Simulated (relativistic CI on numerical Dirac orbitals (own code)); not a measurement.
# Level scheme of Hs LV

These numbers are calculated, not measured: Dirac-Coulomb-Breit CI, separate exchange-only KLI orbitals for each configuration, a model potential for QED, unscaled Slater integrals (own radial code, finite nucleus).

CI space (outside the closed core [Ar] 3d10 4d10): 4s²4p⁶4f⁸, 4s²4p⁶4f⁷5s, 4s²4p⁵4f⁹, 4s4p⁶4f⁹, 4p⁶4f⁹5s. Levels of other configurations are missing.

```tsv
No.	Configuration	Term	J	E (cm⁻¹)	%	Next component (%)
41	4s²4p⁶4f⁸	³G	3	499322	29	24 ³F
42	4s²4p⁶4f⁸	⁷F	0	499384	44	24 ¹S
43	4s²4p⁶4f⁸	³H	5	508225	28	19 ¹H
44	4s²4p⁶4f⁸	⁵H	7	510056	42	30 ⁵L
45	4s²4p⁶4f⁸	⁵L	10	512553	43	29 ³O
46	4s²4p⁶4f⁸	⁵L	9	517741	52	27 ³M
47	4s²4p⁶4f⁸	⁵L	8	522953	42	27 ³K
48	4s²4p⁶4f⁸	⁵D	3	526624	19	17 ³F
49	4s²4p⁶4f⁸	⁵I	4	534706	26	17 ⁵D
50	4s²4p⁶4f⁸	⁵H	6	536688	41	17 ⁵I
51	4s²4p⁶4f⁸	³O	12	539151	64	36 ¹Q
52	4s²4p⁶4f⁸	³N	11	541925	55	45 ³O
53	4s²4p⁶4f⁸	⁵F	5	548980	19	16 ⁵I
54	4s²4p⁶4f⁸	⁵I	8	553503	29	25 ¹L
55	4s²4p⁶4f⁸	⁵K	9	554404	43	26 ³N
56	4s²4p⁶4f⁸	³F	4	557710	20	20 ⁵H
57	4s²4p⁶4f⁸	⁵G	6	562200	22	19 ³K
58	4s²4p⁶4f⁸	⁵I	7	562420	38	23 ³K
59	4s²4p⁶4f⁸	⁵H	3	567200	30	20 ³F
60	4s²4p⁶4f⁸	⁵G	2	567730	38	19 ³P
61	4s²4p⁶4f⁸	³M	10	571583	71	19 ³N
62	4s²4p⁶4f⁸	⁵I	5	574988	24	20 ³G
63	4s²4p⁶4f⁸	⁵D	1	576423	32	30 ⁵P
64	4s²4p⁶4f⁸	⁵G	4	584148	24	18 ⁵H
65	4s²4p⁶4f⁸	⁵F	1	586785	28	20 ³P
66	4s²4p⁶4f⁸	⁵H	7	588046	34	21 ³I
67	4s²4p⁶4f⁸	³K	8	588807	44	33 ³L
68	4s²4p⁶4f⁸	⁵P	3	589891	24	22 ⁵G
69	4s²4p⁶4f⁸	³I	6	594987	23	16 ¹I
70	4s²4p⁶4f⁸	⁵F	2	598796	25	24 ⁵D
71	4s²4p⁶4f⁸	³H	5	598844	26	22 ⁵H
72	4s²4p⁶4f⁸	³L	9	601447	40	32 ¹M
73	4s²4p⁶4f⁸	³K	7	603247	31	30 ³I
74	4s²4p⁶4f⁸	³H	4	604635	20	19 ³F
75	4s²4p⁶4f⁸	¹I	6	606407	27	27 ³I
76	4s²4p⁶4f⁸	³K	8	609309	38	17 ³M
77	4s²4p⁶4f⁸	⁵K	7	615520	25	24 ³K
78	4s²4p⁶4f⁸	³H	5	617545	35	22 ³I
79	4s²4p⁶4f⁸	³F	2	621995	58	15 ³D
80	4s²4p⁶4f⁸	¹I	6	624914	23	23 ³K
81	4s²4p⁶4f⁸	⁵H	5	632528	36	15 ³I
82	4s²4p⁶4f⁸	³H	4	632841	35	25 ¹G
83	4s²4p⁶4f⁸	³F	3	636700	25	21 ⁵G
84	4s²4p⁶4f⁸	³P	0	640021	51	33 ¹S
85	4s²4p⁶4f⁸	³G	3	641501	34	28 ³F
86	4s²4p⁶4f⁸	³P	1	650553	46	24 ³D
87	4s²4p⁶4f⁸	³F	2	650767	23	21 ¹D
88	4s²4p⁶4f⁸	³G	4	650971	26	23 ³H
89	4s²4p⁶4f⁸	³M	8	657823	28	25 ⁵I
90	4s²4p⁶4f⁸	³G	4	659136	19	19 ³H
91	4s²4p⁶4f⁸	³H	6	660109	32	19 ¹I
92	4s²4p⁶4f⁸	³I	5	665228	22	21 ³H
93	4s²4p⁶4f⁸	³I	6	671174	27	19 ⁵I
94	4s²4p⁶4f⁸	³F	3	671317	20	16 ³D
95	4s²4p⁶4f⁸	³D	2	675712	21	21 ³F
96	4s²4p⁶4f⁸	⁵F	2	678244	25	23 ³F
97	4s²4p⁶4f⁸	³L	7	683369	34	24 ³I
98	4s²4p⁶4f⁸	³M	10	683812	39	34 ¹N
99	4s²4p⁶4f⁸	³G	3	687665	28	22 ¹F
100	4s²4p⁶4f⁸	¹L	8	689787	32	23 ³K
101	4s²4p⁶4f⁸	³M	9	690282	45	28 ¹M
102	4s²4p⁶4f⁸	⁵G	4	695441	25	20 ³G
103	4s²4p⁶4f⁸	⁵D	2	701149	25	16 ³F
104	4s²4p⁶4f⁸	³H	5	703898	38	30 ³G
105	4s²4p⁶4f⁸	³H	4	707640	27	23 ⁵I
106	4s²4p⁶4f⁸	⁵H	3	707823	24	24 ³G
107	4s²4p⁶4f⁸	³P	1	719510	31	24 ⁵D
108	4s²4p⁶4f⁸	³H	6	719765	42	20 ³I
109	4s²4p⁶4f⁸	⁵D	0	719854	53	34 ³P
110	4s²4p⁶4f⁸	³K	7	722988	30	25 ³L
```

Energies count from the lowest computed level.

The mean weight of the leading LS term, summed over parents, in these 70 levels is 33 %, and that of the leading jj configuration (from the same eigenvectors) 93 %, so jj coupling describes them better and the LS labels are nominal.

At this charge energies of transitions that change n are usually good to better than 1 %, and those within a shell (Δn = 0) to a few per cent.

LS names give the leading component of a level, which can be under half, so a name can repeat, a term be missing and a line seem to break the LS rules.

Time and hardware: the calculation behind this needed 1.6 s on one thread (processor not recorded).
